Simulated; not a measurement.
Correlation energies from several functionals, in hartree. Species: Si4+ [Ne]; Lr3+ [Rn] 5f14. Calculated with a radial shooting solver on a logarithmic mesh with Libxc functionals: non-relativistic Kohn-Sham, LDA (Slater exchange, Perdew-Wang correlation), spin-polarised, spherical densities, point nucleus. Every spin shell is full or empty, so the densities are truly spherical. Functionals are evaluated on that one density, not self-consistently.

functional      Si4+     Lr3+
PW92        -0.87642  -10.979
Chachiyo    -0.86163  -10.871
PBEsol      -0.45953  -7.3613
LYP         -0.42887  -5.6299
P86         -0.44357  -7.3990
PW91        -0.43316  -7.0790
AM05        -0.79129  -10.407
revTPSS     -0.40162  -6.6588
SCAN        -0.37846  -6.6791
r2SCAN      -0.38206  -6.6802
Tao-Mo      -0.35322  -6.5026

Of two timed runs behind this, the shorter needed 0.08 s of wall time and the longer 0.32 s, on one thread (processor not recorded).
